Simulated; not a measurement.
Reactions of `NCN[SiH2]N`.

Gas-phase electronic energies from the program, PBE0-D4/def2-TZVP geometries. CCSD(T)/CBS is the MP2 limit (def2-TZVPP, def2-QZVPP) plus CCSD(T) − MP2 in def2-TZVPP, frozen cores. This one scheme is used for every species. Functionals use def2-TZVPP. B3LYP here is the variant with VWN-RPA as its local correlation; programs differ in this. For Ge, Se outer-core shells are correlated without core-valence functions, which leaves a few kJ/mol of doubt a bond. Scalar relativity is left out up to krypton. Each species was taken in one conformer, which may not be the lowest.

| reaction | B3LYP-D4 (kJ/mol) | r2SCAN-D4 (kJ/mol) |
| --- | --- | --- |
| `NCN[SiH2]N` + `N[SiH](O)Cl` → `N[SiH2]O[SiH](N)Cl` + `NCN` | -67 | -64 |
| `NCN[SiH2]N` + `[SiH3][SeH]` → `N[SiH2][Se][SiH3]` + `NCN` | -13 | -18 |
| `NCN[SiH2]N` + `CBS` → `N[SiH2]CBS` + `NCN` | 47 | 44 |
| `NCN[SiH2]N` + `OC=S` → `NCC(O)=S` + `N[SiH2]N` | -63 | -70 |
| `NCN[SiH2]N` + `[OH][GeH3]` → `NC[O][GeH3]` + `N[SiH2]N` | -6 | -8 |
| `NCN[SiH2]N` + `N=C(F)S` → `N=C(F)S[SiH2]N` + `NCN` | -4 | -8 |
| `NCN[SiH2]N` + `N[SiH](O)S` → `N[SiH2]S[SiH](N)O` + `NCN` | -27 | -32 |

(1) Give the CCSD(T)/CBS values in the same order. (Best estimate.)

Largest T1 diagnostic: 0.018, for `OC=S`.

Answers

(1) The calculation gave: -64, -16, 45, -67, -3, -5, -26 kJ/mol.

Wall times of runs on species here (5 to 14 atoms): PBE0-D4/def2-TZVPP single point (17 runs), 0.4 to 15 s each on 2 to 4 threads, plus one NVIDIA H100 GPU for 2 of the runs; PBE0-D4/def2-TZVP vibrational analysis (10 runs), 11 s to 6.3 min each on 2 to 4 threads. They ran on various AMD EPYC, Arm Neoverse and Intel Xeon processors (where recorded). Some hosts and some GPUs were shared, and the program was a development build.
